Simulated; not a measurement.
Reactions of AlClFH$_{2}$N (`[NH2][Al]([F])[Cl]`).

Program: an electronic-structure code. Geometries: PBE0-D4/def2-TZVP. ΔE: electronic, gas phase. CCSD(T)/CBS is the MP2 limit (def2-TZVPP, def2-QZVPP) plus CCSD(T) − MP2 in def2-TZVPP, frozen cores. This one scheme is used for every species. Double bonds are as drawn, so ΔE can hold a change between cis and trans. def2 core potentials past Kr. For Ge, Se, Te outer-core shells are correlated without core-valence functions, which leaves a few kJ/mol of doubt a bond. Scalar relativity is left out up to krypton. Each species was taken in one conformer, which may not be the lowest.

```tsv
reaction	MP2/CBS(def2) (kJ/mol)
`[NH2][Al]([F])[Cl]` + `[CH3][GeH]([NH2])[Cl]` → `[NH2][Al]([NH2])[Cl]` + `[CH3][GeH]([F])[Cl]`	49
`[NH2][Al]([F])[Cl]` + `C/C=C\C[SiH3]` → `[NH2][Al]([Cl])[CH2][SiH3]` + `C/C=C\F`	214
`[NH2][Al]([F])[Cl]` + NH₃ → `[NH2][Al]([NH2])[F]` + HCl	78
`[NH2][Al]([F])[Cl]` + `CN[SiH2][SiH2]N` → `N[SiH2][Al]([NH2])[F]` + `CN[SiH2]Cl`	37
`[NH2][Al]([F])[Cl]` + `C[SiH](S)CCl` → `[NH2][Al]([SH])[Cl]` + `C[SiH](F)CCl`	-3
`[NH2][Al]([F])[Cl]` + `[Se]=C[TeH]` → `[NH2][Al]([F])[TeH]` + `ClC=[Se]`	89
`[NH2][Al]([F])[Cl]` + `C[Si](C)(C)[Al]([F])[F]` → `C[Si](C)(C)[Al]([F])[Cl]` + `[NH2][Al]([F])[F]`	0
`[NH2][Al]([F])[Cl]` + CH₄ → `[CH3][Al]([NH2])[Cl]` + H–F	180
```

(1) Give the CCSD(T)/CBS values in the same order. (Best estimate.)

Largest T1 diagnostic: 0.015, for `[Se]=C[TeH]`.

## Answers

(1) Computed: 47, 202, 76, 36, -7, 87, 0, 179 kJ/mol.

Wall times of runs on species here (2 to 16 atoms): PBE0-D4/def2-TZVPP single point (25 runs), 0.15 to 12 s each on 2 to 4 threads, plus one NVIDIA H100 GPU for 3 of the runs; PBE0-D4/def2-TZVP vibrational analysis (18 runs), 1.2 s to 2.6 min each on 2 to 4 threads, plus one NVIDIA H100 GPU for 2 of the runs. They ran on various AMD EPYC, Arm Neoverse and Intel Xeon processors (where recorded). Some hosts and some GPUs were shared, so the times are rough. The program was a development build.
